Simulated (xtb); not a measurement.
CH, charge +1, singlet, at a GFN2-xTB geometry (a state made from the parent by changing its charge).

The xtb input:
```
$ xtb mol.xyz --gfn 2 --chrg 1 --gbsa chcl3 --json

# file mol.xyz
2

C     -0.00000000    -0.00000000    -0.17147693
H      0.00000000     0.00000000     1.02886157
```

### Question
Predict the HOMO-LUMO gap from xtb with GFN2-xTB with GBSA(chcl3).

### Answer
0.49 eV

### Question
Give the partial charges in atom order at the level GFN2-xTB with GBSA(chcl3).

### Answer
C1 0.42, H2 0.58
